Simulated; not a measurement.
Reactions of `C[Se][Sn]([CH3])([F])[Cl]`.

Calculated with an electronic-structure code (gas phase, PBE0-D4/def2-TZVP geometries, no zero-point term in ΔE). CCSD(T)/CBS is the MP2 limit (def2-TZVPP, def2-QZVPP) plus CCSD(T) − MP2 in def2-TZVPP, frozen cores. Functionals use def2-TZVPP. def2 core potentials past Kr. For Ga, Se, Sn, Zr outer-core shells are correlated without core-valence functions, which leaves a few kJ/mol of doubt a bond. Scalar relativity is left out up to krypton. One conformer a species, not always the lowest.

| reaction | B2PLYP (kJ/mol) | ωB97M-V (kJ/mol) | CCSD(T)/CBS(def2) (kJ/mol) |
| --- | --- | --- | --- |
| `C[Se][Sn]([CH3])([F])[Cl]` + `[CH3][AlH][BH]S` → `C[Se][AlH][BH]S` + `[CH3][Sn]([CH3])([F])[Cl]` | -40 | -40 | -43 |
| `C[Se][Sn]([CH3])([F])[Cl]` + `O[SiH2]F` → `C[Se][SiH2]O` + `[CH3][Sn]([F])([F])[Cl]` | 122 | 119 | 123 |
| `C[Se][Sn]([CH3])([F])[Cl]` + `[OH][GaH][F]` → `[CH3][Sn]([OH])([F])[Cl]` + `C[Se][GaH][F]` | 8 | 7 | 10 |
| `C[Se][Sn]([CH3])([F])[Cl]` + `[OH][SnH3]` → `C[Se][SnH3]` + `[CH3][Sn]([OH])([F])[Cl]` | -4 | -4 | -4 |
| `C[Se][Sn]([CH3])([F])[Cl]` + `FB[SiH3]` → `[CH3][Sn]([F])([F])[Cl]` + `C[Se]B[SiH3]` | 55 | 58 | 53 |
| `C[Se][Sn]([CH3])([F])[Cl]` + `C[O][SnH2][F]` → `C[O][SnH2][Se]C` + `[CH3][Sn]([F])([F])[Cl]` | 14 | 13 | 12 |
| `C[Se][Sn]([CH3])([F])[Cl]` + `OCC=S` → `C[Se]CC=S` + `[CH3][Sn]([OH])([F])[Cl]` | 5 | 11 | 4 |
| `C[Se][Sn]([CH3])([F])[Cl]` + `C[N](C)[Zr]([F])([F])[F]` → `C[Se][Zr]([F])([F])[N](C)C` + `[CH3][Sn]([F])([F])[Cl]` | 108 | 113 | 106 |

Largest T1 diagnostic: 0.016, for `C[N](C)[Zr]([F])([F])[F]`.

Wall-clock times of runs on species here (5 to 17 atoms): PBE0-D4/def2-TZVPP single point (20 runs), 0.8 to 18 s each on 2 to 4 threads, plus one NVIDIA H100 GPU for 4 of the runs; CCSD(T)/def2-QZVPP single point, 1.9 min on 4 threads. They ran on various AMD EPYC, Arm Neoverse and Intel Xeon processors (where recorded). Some hosts and some GPUs were shared with other jobs. The program was a development build.
